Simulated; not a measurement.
Trial structure: C3H8Ge2, drawn as [H][Ge@SP3]1=[GeH][CH]1CC.

```xyz
13

C     -1.8813    -0.1323     0.1705
Ge     2.3791     0.8379    -0.0720
Ge     1.7808    -1.2462     0.3001
C      0.5208     0.2331     0.5143
C     -0.6040     0.3847    -0.5015
H     -2.4866     0.7528     0.5059
H     -2.4586    -0.7853    -0.5128
H     -1.6294    -0.7224     1.0750
H      3.1502     1.5594    -1.1380
H      1.9835    -2.8246     0.3957
H      0.3750     0.7016     1.5081
H     -0.7399     1.4378    -0.8245
H     -0.3895    -0.1965    -1.4208
```
Charge 0, spin multiplicity 1.

Calculation: PBE0-D3(BJ)/def2-TZVP, restricted as run.

After 39 energy evaluations the energy has fallen by 54.9 kcal/mol and it rearranges. Against the intended bonding: Newly counted as bonds: Ge2–H10 (3.71 → 1.80 Å), Ge3–H9 (3.44 → 1.80 Å). The end point (C1): minimum.

Final geometry:
```xyz
13

C     -1.8244    -0.2418     0.3148
Ge     2.3082     0.8222    -0.7232
Ge     1.6367    -1.2854     0.5463
C      0.6263     0.4286     0.2898
C     -0.6792     0.3736    -0.4779
H     -1.9955     0.3141     1.2405
H     -2.7561    -0.2368    -0.2571
H     -1.6026    -1.2763     0.5911
H      3.0428    -0.1605     0.5977
H      2.1984    -0.9305    -1.1348
H      0.5593     1.0047     1.2144
H     -0.9724     1.3824    -0.7943
H     -0.5414    -0.1944    -1.4073
```

Bonds are judged by distance (1.2 times the sum of covalent radii, 1.32 for bridging hydrogen, 1.5 where pieces are held stiffly; atoms across a flat four-ring of two O, N, S or halogen bridges, and doubly bridged s-block atoms, are not joined).
